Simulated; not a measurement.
Input (MP2/def2-TZVP):

Input:
```yaml
crystal:
  periodic: [false, false, false]
  atoms:
    - {symbol: W, position_ang: [0.00000000, 0.00000000, 0.00000000]}
    - {symbol: F, position_ang: [0.00000000, 0.00000000, 1.83133360]}
    - {symbol: F, position_ang: [-0.00000000, -0.00000000, -1.83133360]}
basis:
  gaussian:
    orbitals: def2-TZVP
magnetization: {spin_polarized: true, initial_magnetization: 2}
correlation: {method: mp2, electrons: outside_noble_gas}
relax: {f_tol: 0.003, max_steps: 100}
```

Output:

```
Functional definition: HF
these checks for a lower state are left out or cut short: cluster_reference
integrals: 0.06 GiB planned
848 factors; integrals over basis functions are off by at most 3.9e-4 eV
mean field: 0.28 GiB planned
mean field evaluation 1: about -7218.2458 eV, gradient 3.0e1 eV
mean field evaluation 2: about -7218.2487 eV, gradient 3.0e1 eV
mean field evaluation 4: about -7222.0998 eV, gradient 3.0e0 eV
mean field evaluation 8: about -7222.2202 eV, gradient 2.1e-1 eV
mean field evaluation 16: about -7221.7368 eV, gradient 1.2e-2 eV
mean field evaluation 32: about -7221.9027 eV, gradient 1.4e0 eV
mean field evaluation 64: about -7221.9699 eV, gradient 6.0e0 eV
mean field evaluation 96: about -7220.9428 eV, gradient 2.2e0 eV
mean field evaluation 128: about -7221.0989 eV, gradient 1.5e0 eV
mean field evaluation 160: about -7222.2202 eV, gradient 2.1e-1 eV
mean field -7222.22102879 eV, -265.4117274106 hartree, gradient 2.5e-6 eV, S^2 2.031761; 16 other end points of the search recorded, 0 dependent functions left out
6 core orbitals not correlated
reference -7222.22102879 eV, -265.4117274106 hartree; 11, 9 occupied and 85, 87 virtual orbitals, 848 factors
densities: 0.30 GiB planned
second order -17.33143619 eV of doubles, -0.00000000 eV of singles
the calculation of the forces begins
relax step   1: F+E_penalty+E_count = -7239.55246497 eV  Δ(F+E_penalty+E_count) = +0.000e0 eV  max|allowed force component| = 5.874e-2 eV/Å  Δτ_max = 0.0000 Å  (766 SCF iters, accepted)
these checks for a lower state are left out or cut short: starts, cluster_reference, orbital_swaps, neighbouring_geometries, increment
integrals: 0.06 GiB planned
848 factors; integrals over basis functions are off by at most 3.9e-4 eV
mean field: 0.28 GiB planned
mean field -7222.22096803 eV, -265.4117251781 hartree, gradient 1.6e-6 eV, S^2 2.031763; 0 other end points of the search recorded, 0 dependent functions left out
6 core orbitals not correlated
reference -7222.22096803 eV, -265.4117251781 hartree; 11, 9 occupied and 85, 87 virtual orbitals, 848 factors
densities: 0.30 GiB planned
second order -17.33158848 eV of doubles, -0.00000000 eV of singles
the calculation of the forces begins
relax step   2: F+E_penalty+E_count = -7239.55255651 eV  Δ(F+E_penalty+E_count) = -9.154e-5 eV  max|allowed force component| = 1.971e-3 eV/Å  Δτ_max = 0.0015 Å  (50 SCF iters, accepted)
these checks for a lower state are left out or cut short: cluster_reference
integrals: 0.06 GiB planned
848 factors; integrals over basis functions are off by at most 3.9e-4 eV
mean field: 0.28 GiB planned
mean field evaluation 192: about -7221.7351 eV, gradient 1.2e-6 eV
mean field evaluation 224: about -7222.0185 eV, gradient 1.9e0 eV
mean field evaluation 256: about -7221.8251 eV, gradient 4.1e0 eV
mean field evaluation 288: about -7220.2652 eV, gradient 2.2e0 eV
mean field evaluation 320: about -7221.6214 eV, gradient 1.4e-6 eV
mean field -7222.22096803 eV, -265.4117251781 hartree, gradient 1.6e-6 eV, S^2 2.031763; 17 other end points of the search recorded, 0 dependent functions left out
6 core orbitals not correlated
reference -7222.22096803 eV, -265.4117251781 hartree; 11, 9 occupied and 85, 87 virtual orbitals, 848 factors
densities: 0.30 GiB planned
second order -17.33158848 eV of doubles, -0.00000000 eV of singles
the calculation of the forces begins
Total energy: -7239.55255651 eV, -266.0486493069 hartree
Atom 0 at    -0.000000    -0.000000     0.000000 Å, force    -0.000000    -0.000000    -0.000000 eV/Å
Atom 1 at     0.000000     0.000000     1.829828 Å, force     0.000000     0.000000    -0.001971 eV/Å
Atom 2 at     0.000000     0.000000    -1.829828 Å, force     0.000000     0.000000     0.001971 eV/Å
Dipole moment:    -0.000000     0.000000     0.000000 e Å
Checks for a lower state left out: cluster_reference
```

The spin state was set by rule; other spins were not relaxed.
